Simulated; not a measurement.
The same ligand exchange along the group Mg, Zn, Cd.

Program: an electronic-structure code. Geometries: PBE0-D4/def2-TZVP. ΔE: electronic, gas phase. CCSD(T)/CBS is the MP2 limit (def2-TZVPP, def2-QZVPP) plus CCSD(T) − MP2 in def2-TZVPP, frozen cores. This one scheme is used for every species. DFT in def2-TZVPP. B3LYP here is the variant with VWN-RPA as its local correlation; programs differ in this. Elements past krypton have def2 core potentials. For Cd, Mg outer-core shells are correlated without core-valence functions, which leaves a few kJ/mol of doubt a bond. Scalar relativity is left out up to krypton. One conformer a species, not always the lowest.

| reaction | CCSD(T)/CBS(def2) (eV) |
| --- | --- |
| `[CH3][Mg][NH2]` + CH₃SH → `C[S][Mg][NH2]` + CH₄ | -1.37 |
| `[CH3][Zn][NH2]` + CH₃SH → `C[S][Zn][NH2]` + CH₄ | -1.07 |
| `[CH3][Cd][NH2]` + CH₃SH → `C[S][Cd][NH2]` + CH₄ | ? |

(1) Fill in the missing values. (Estimate.)

Largest T1 diagnostic: 0.014, for `C[S][Zn][NH2]`.

Answers

(1) The program gave: `[CH3][Cd][NH2]` + CH₃SH → `C[S][Cd][NH2]` + CH₄: -1.06 eV.

Wall-clock times of runs on species here (5 to 9 atoms): PBE0-D4/def2-TZVPP single point (8 runs), 0.25 to 3.1 s each; PBE0-D4/def2-TZVP vibrational analysis (8 runs), 1.7 s to 2.2 min each. They ran on 2 to 4 threads of various Arm Neoverse and Intel Xeon processors (where recorded). Some hosts were shared, and the program was a development build.
